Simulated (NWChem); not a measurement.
System: GaH2SF3; SMILES of its parts S.[F][Ga]([F])[F]

```xyz
7

Ga     0.0502    -0.5150    -0.0672
F      1.0149    -1.2482     1.1856
F     -1.6907    -0.4874     0.1317
F      0.6428    -0.5743    -1.7153
S      0.3512     1.9658     0.1952
H      0.5594     2.0675    -1.1390
H     -0.9884     2.1275     0.0820
```
Atoms are numbered in this order, from 1.

STO-3G and 3-21G are far too small for this property and stand as cheap habits. Geometry: optimised at PBE0/def2-SVP.

Q: Give the principal values of the shielding tensors (ppm) of Ga1, F2, F3, S5 from Hartree-Fock/STO-3G, GIAO (NWChem), with their diamagnetic and paramagnetic parts as GIAO splits them.

A: 
```json
[
 {"atom": "Ga1", "σ11": "1497.2", "σ22": "1645.6", "σ33": "1671.9", "isotropic": "1604.9", "diamagnetic": "2617.6", "paramagnetic": "-1012.7"},
 {"atom": "F2", "σ11": "417.7", "σ22": "655.4", "σ33": "782.8", "isotropic": "618.6", "diamagnetic": "453.6", "paramagnetic": "165.0"},
 {"atom": "F3", "σ11": "419.1", "σ22": "630.9", "σ33": "778.9", "isotropic": "609.6", "diamagnetic": "454.1", "paramagnetic": "155.6"},
 {"atom": "S5", "σ11": "825.1", "σ22": "880.1", "σ33": "1041.3", "isotropic": "915.5", "diamagnetic": "1040.8", "paramagnetic": "-125.3"}
]
```
